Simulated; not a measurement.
An input meant for the cluster K₂S⁺ (charge 1, doublet).

```yaml
crystal:
  periodic: [false, false, false]
  atoms:
    - {symbol: h, position_ang: [-2.039652, -2.140141, -0.160164]}
    - {symbol: K, position_ang: [2.041728, 2.137810, 0.166268]}
    - {symbol: S, position_ang: [-0.002077, 0.002331, -0.006104]}
basis:
  gaussian: {orbitals: def2-mTZVP, nuclear_model: gaussian}
total_charge: 1
magnetization: {spin_polarized: true, initial_magnetization: 1}
hamiltonian: {xc: {name: PBE}, dispersion: d4}
scf: {omitted_lower_state_checks: [starts]}
```

```sh
$ dft run in.yaml --threads 4 --pin off --events-out ev --progress --plain --max-ram 3916MiB
```

Output, abridged:

```
Error: YAML parse error: error: line 4 column 16: `h` is not an element symbol (H … Og, case-exact)
 --> <input>:4:16
  |
2 |   periodic: [false, false, false]
3 |   atoms:
4 |     - {symbol: h, position_ang: [-2.039652, -2.140141, -0.160164]}
  |                ^ `h` is not an element symbol (H … Og, case-exact)
5 |     - {symbol: K, position_ang: [2.041728, 2.137810, 0.166268]}
6 |     - {symbol: S, position_ang: [-0.002077, 0.002331, -0.006104]}
  |
```

**Question.** What is wrong with this run?

**Answer.** An element symbol is wrong. The input was rejected before any iteration.

Run time: the run behind this (3 atoms in its input) lasted 0.05 s of wall time on 4 threads of Arm Neoverse V2. The host was shared with other jobs. The program was a development build.
